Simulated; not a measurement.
All-electron atom: Fm13+ in [Hg] 5f5 6p2 (the NIST ground configuration).

Method: scalar-relativistic Kohn-Sham, LDA (Slater exchange, VWN5 correlation), spin-polarised, spherical densities, finite nucleus; open shells are filled with parallel spins first (spin-orbit coupling, left out, can overturn this in heavy ions); Fermi nuclear charge, rms radius 5.89 fm (estimated from 0.836 A^(1/3) + 0.57 fm); computed with a radial shooting solver on a logarithmic mesh with Libxc functionals.

Energy parts (hartree):
total: -34627.5065
kinetic: 42304.2249
electron-nucleus: -88350.8112
Hartree: 11943.2981
exchange-correlation: -524.2184

Orbitals (lengths in bohr, moments of r in powers of bohr; <r^-3> diverges for s and p1/2; r(max) is where P^2 peaks):
| orbital | occ. | eigenvalue (hartree) | <r^-3> | <1/r> | r(max) |
|---|---|---|---|---|---|
| 1s up | 1 | -5244.282 | - | 143.6 | 0.006926 |
| 1s down | 1 | -5244.275 | - | 143.6 | 0.006926 |
| 2s up | 1 | -1020.806 | - | 33.92 | 0.04228 |
| 2s down | 1 | -1020.800 | - | 33.92 | 0.04228 |
| 2p up | 3 | -822.8011 | 68270 | 26.91 | 0.03709 |
| 2p down | 3 | -822.7934 | 68270 | 26.91 | 0.03709 |
| 3s up | 1 | -271.2118 | - | 12.39 | 0.1204 |
| 3s down | 1 | -271.1697 | - | 12.39 | 0.1204 |
| 3p up | 3 | -217.2782 | 17120 | 10.45 | 0.1254 |
| 3p down | 3 | -217.2339 | 17120 | 10.45 | 0.1253 |
| 3d up | 5 | -176.2724 | 1750 | 9.592 | 0.1029 |
| 3d down | 5 | -176.2355 | 1750 | 9.593 | 0.1029 |
| 4s up | 1 | -78.89370 | - | 5.439 | 0.2669 |
| 4s down | 1 | -78.86008 | - | 5.438 | 0.2670 |
| 4p up | 3 | -61.31674 | 4713 | 4.668 | 0.2895 |
| 4p down | 3 | -61.28434 | 4713 | 4.668 | 0.2895 |
| 4d up | 5 | -45.70339 | 446.5 | 4.212 | 0.2918 |
| 4d down | 5 | -45.66778 | 446.6 | 4.212 | 0.2919 |
| 4f up | 7 | -29.92575 | 103.2 | 3.876 | 0.2490 |
| 4f down | 7 | -29.87936 | 103.3 | 3.877 | 0.2491 |
| 5s up | 1 | -24.96145 | - | 2.537 | 0.5415 |
| 5s down | 1 | -24.83242 | - | 2.544 | 0.5409 |
| 5p up | 3 | -19.22898 | 1258 | 2.168 | 0.6052 |
| 5p down | 3 | -19.07538 | 1267 | 2.175 | 0.6043 |
| 5d up | 5 | -13.74539 | 104.2 | 1.856 | 0.6699 |
| 5d down | 5 | -13.57159 | 105.2 | 1.863 | 0.6683 |
| 5f up | 5 | -8.49551 | 17.28 | 1.480 | 0.7691 |
| 5f down | 0 | -8.30213 | 17.48 | 1.486 | 0.7657 |
| 6s up | 1 | -10.02233 | - | 1.229 | 1.068 |
| 6s down | 1 | -9.81796 | - | 1.227 | 1.067 |
| 6p up | 2 | -8.18921 | 342.1 | 1.057 | 1.221 |
| 6p down | 0 | -7.99845 | 336.5 | 1.050 | 1.223 |

The highest occupied level is 6p up at -222.84 eV. The configuration is held as typed, so some empty levels lie below it. For comparison, the ionisation energy in NIST's Atomic Spectra Database is 257 eV (theoretical). In exact Kohn-Sham theory the highest level is minus the ionisation energy, but local and semilocal functionals leave it too shallow, through self-interaction and a potential that decays too fast; potentials with the right tail come closer. The density falls to 0.001 e/bohr^3 at r = 2.38 bohr. The spin density at the nucleus is -103.74 e/bohr^3 (1s -9.09, 2s -4.81, 3s -28.50, 4s 20.76, 5s -99.37, 6s 17.28). Summed over all electrons, <r^2> = 23.54 bohr^2, which gives a Langevin (diamagnetic) susceptibility term of -18.6 x 10^-6 cm^3/mol.

Timing: the calculation behind this took 0.3 s of wall time on one thread (processor not recorded).
